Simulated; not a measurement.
Q: Lv I, 116 electrons, occupied as [Rn] 5f14 6d9 7s2 7p5 (a chosen configuration; the ground configuration is not known). All-electron calculation, Dirac Kohn-Sham, BLYP, spin-unpolarised, spherical densities, point nucleus; open shells are shared between the two j in proportion to 2j + 1. Program: a radial shooting solver on a logarithmic mesh with Libxc functionals.

Spin-orbit splittings of the eigenvalues, e(l+1/2) - e(l-1/2), with zeta = 2 splitting/(2l+1) and mean radii in bohr:

shell  occ.  splitting (eV)  zeta (eV)  <r> j=l-1/2  <r> j=l+1/2
2p        6           13450       8969      0.02852      0.04282
3p        6            3279       2186      0.09169       0.1172
3d       10           526.0      210.4      0.09966       0.1064
4p        6           945.7      630.4       0.2092       0.2553
4d       10           144.3      57.73       0.2463       0.2580
4f       14           42.96      12.27       0.2369       0.2424
5p        6           278.1      185.4       0.4263       0.5148
5d       10               ?          ?       0.5398       0.5648
5f       14           8.522      2.435       0.6347       0.6495
6p        6           63.91      42.61       0.8874        1.104
6d        9           5.765      2.306        1.343        1.431
7p        5           7.265      4.843        2.262        3.211

Estimate the 5d splitting.

A: 37.76 eV (zeta = 15.11 eV).

Cost: the calculation behind this took 0.23 s (wall time) on one thread (processor not recorded).
